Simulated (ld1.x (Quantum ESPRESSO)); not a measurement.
**Varying the TM semilocal potential for Fr**

Base potential:

```
Element                 : francium (Fr)
Generator               : ld1.x (Quantum ESPRESSO) 7.5
Type                    : norm-conserving Troullier–Martins (semilocal form)
Functional              : PBE
Relativity              : scalar-relativistic
Frozen core             : [Rn]
Valence charge          : 1
Reference configuration : 7s1 7p0
Partial waves           : 7s (bound): rc 3.75 bohr; 7p (bound, empty): rc 4.10 bohr; 5f channel at 0.05 Ry: rc 4.25 bohr; 6d channel at 0.2 Ry: rc 4.25 bohr
Local potential         : the d channel
Core correction         : Bessel-smoothed model core, default radius (core density twice the valence density)
```

All-electron outer shells of the reference configuration (PBE, scalar-relativistic, ld1.x):

| shell | level (eV) | outermost node (bohr) | outermost maximum (bohr) |
| --- | --- | --- | --- |
| 6p | -12.21 | 1.01 | 1.93 |
| 7s | -2.17 | 2.12 | 4.58 |
| 7p | -0.61 | 2.81 | 7.00 |

Cutoffs, loose and tight: the cutoffs (Ry, on a coarse ladder) from which the occupation-weighted sum of valence levels, in a spherical-Bessel basis at the reference potential, stays within 10 and 1 mRy of its value at 400 Ry. They do not see the model core or the augmentation charge, which bear on the density cutoff. Test errors are all-electron minus pseudo excitation energies from the reference, over the configurations 7s0.5 7p0; 7s0 7p1. A dash means not determined; rows that change the core or the reference have their own tests.

A true bound ghost makes a file unfit for plane-wave use even where its test errors are small: the radial tests pick states by their node count and pass the ghost by.

In the semilocal form every listed channel keeps its own potential, so the choice of the local channel does not act on these tests. It acts once the file is put into the separable form.

A semilocal file is local in each channel, so a ghost entry of none says nothing of the separable form that plane-wave codes build from it.

The default core radius of the base comes out at 3.94 bohr.

```tsv
change	outcome	cutoff, loose	cutoff, tight	bound ghosts	largest test error (meV)
base	generated	6 Ry	6 Ry	none	-4.0
wave 7p (bound): rc 4.10 bohr becomes 7p (bound): rc 4.12 bohr	generated	6 Ry	6 Ry	none	-4.0
all radii but the core radius scaled by about 1.09 (s 4.08, p 4.46, d 4.62, f 4.62 bohr)	generated	6 Ry	6 Ry	none	-7.5
wave 7s (bound): rc 3.75 bohr becomes 7s (bound): rc 5.62 bohr	generated	6 Ry	6 Ry	none	-8.3
type PAW, which also changes the form from semilocal to separable; waves now 7s (bound): rcut 3.25, rcutus 3.75 bohr; 7s channel at 0.3 Ry: rcut 3.25, rcutus 3.75 bohr; 7p (bound): rcut 3.55, rcutus 4.10 bohr; 7p channel at 4.9 Ry: rcut 3.55, rcutus 4.10 bohr; 6d channel at 0.2 Ry: rcut 3.70, rcutus 4.25 bohr; 6d channel at 2.15 Ry: rcut 3.70, rcutus 4.25 bohr; 5f channel at 0.05 Ry: rcut 3.70, rcutus 4.25 bohr; 5f channel at 1.95 Ry: rcut 3.70, rcutus 4.25 bohr; local potential all-electron potential smoothed inside 2.90 bohr (lloc = -2); augmentation BESSEL, radius 3.05 bohr	failed: new_paw_hamiltonian: negative rho	–	–	–	–
core correction Bessel-smoothed model core inside 3.18 bohr	generated	6 Ry	6 Ry	none	-5.2
wave 5f channel at 0.05 Ry: rc 4.25 bohr becomes 5f channel at 0.05 Ry: rc 5.38 bohr	generated	6 Ry	6 Ry	none	-4.0
wave 6d channel at 0.2 Ry: rc 4.25 bohr becomes 6d channel at 0.2 Ry: rc 5.20 bohr	generated	6 Ry	6 Ry	d (extra level of the local part)	-4.0
core [Xe] 4f14 5d10, valence charge 9; reference 6s2 6p6 7s1 7p0; waves now 6s (bound): rc 2.20 bohr; 6d channel at 0.2 Ry: rc 1.95 bohr; 5f channel at 0.05 Ry: rc 2.85 bohr; 6p (bound): rc 2.60 bohr; local potential the p channel; core correction a·sin(br)/r model core inside 1.15 bohr	failed: run_pseudo: Errors in PS-KS equation	–	–	–	–
local potential the p channel	generated	6 Ry	6 Ry	none	-4.0
wave 5f channel at 0.05 Ry: rc 4.25 bohr becomes 5f channel at 0.05 Ry: rc 6.06 bohr	generated	6 Ry	6 Ry	none	-4.0
core correction Bessel-smoothed model core inside 2.90 bohr	generated	6 Ry	6 Ry	none	-5.3
```

(1) What comes out with this change to the base: form changed from semilocal to separable (Kleinman–Bylander), still TM; local potential all-electron potential smoothed inside 2.95 bohr (lloc = -2)?

Answers

(1) outcome: generated; cutoff, loose: 6 Ry; cutoff, tight: 6 Ry; bound ghosts: s; largest test error (meV): +7.0.

Time and hardware: 13 timed runs behind this (2 unconverged or failed) lasted 0.21 to 0.92 s of wall time each (median 0.8 s), on one thread (processor not recorded).
